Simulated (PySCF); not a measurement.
A species of formula C4H11NOSi3 has this rotational fingerprint, computed with PBE0/pcSseg-1 in PySCF (dipole) on a GFN2-xTB geometry, gas phase:

```
Rotational constants : A = 1510, B = 708.2, C = 598.5 MHz
Dipole components    : |μa| = 2.81 D, |μb| = 1.92 D, |μc| = 2.13 D
Inertial defect      : -203.94 u·Å²
κ                    : -0.76
```

Problem. Which candidate fits, each taken in the one conformer that was computed?
A. `[CH3:1][O:2][C@@H:3]1[CH2:4][Si@H:5]([C:6]#[N:7])[SiH2:8][SiH2:9]1` with C1–O2–C3–C4 -81°, O2–C3–C4–Si5 -47°, C3–C4–Si5–C6 85°, C4–Si5–Si8–Si9 3°, Si5–Si8–Si9–C3 21°
B. `[CH3:1][O:2][Si@@H:3]1[CH2:4][C@@H:5]([C:6]#[N:7])[SiH2:8][SiH2:9]1` with C1–O2–Si3–C4 177°, O2–Si3–C4–C5 -154°, Si3–C4–C5–C6 -64°, C4–C5–Si8–Si9 -43°, C5–Si8–Si9–Si3 15°
C. `[CH3:1][C@@:2]([C:3]#[N:4])([CH:5]=[O:6])[SiH:7]([SiH3:8])[SiH3:9]` with C1–C2–C5–O6 178°, C1–C2–Si7–Si8 53°

Solution. B. It is CO[Si@@H]1C[C@@H](C#N)[SiH2][SiH2]1, an asymmetric top, point group C1. The candidates at the same level (rigid rotor, commonest isotopes):

| SMILES | A (MHz) | B (MHz) | C (MHz) | μa (D) | μb (D) | μc (D) | Δ (u·Å²) | point group | rotor |
| --- | --- | --- | --- | --- | --- | --- | --- | --- | --- |
| CO[C@@H]1C[Si@H](C#N)[SiH2][SiH2]1 | 1321 | 897.8 | 691.1 | 3.26 | 0.71 | 1.99 | -214.07 | C1 | asymmetric top |
| C[C@@](C#N)(C=O)[SiH]([SiH3])[SiH3] | 1084 | 892.3 | 675.0 | 1.68 | 1.04 | 4.00 | -283.79 | C1 | asymmetric top |
| CO[Si@@H]1C[C@@H](C#N)[SiH2][SiH2]1 | 1510 | 708.2 | 598.5 | 2.81 | 1.92 | 2.13 | -203.94 | C1 | asymmetric top |

`C[C@@](C#N)(C=O)[SiH]([SiH3])[SiH3]` has A 28 % too low; `CO[C@@H]1C[Si@H](C#N)[SiH2][SiH2]1` has B 27 % too high. No structure here is proved a minimum.

Time and hardware: 3 timed runs behind this (PBE0/pcSseg-1 NMR shielding; inputs of 20 atoms) took 64 s to 1.7 min of wall time each, on one thread of Arm Neoverse V1 or Intel Xeon at 2.7 GHz. The hosts were shared with other jobs.
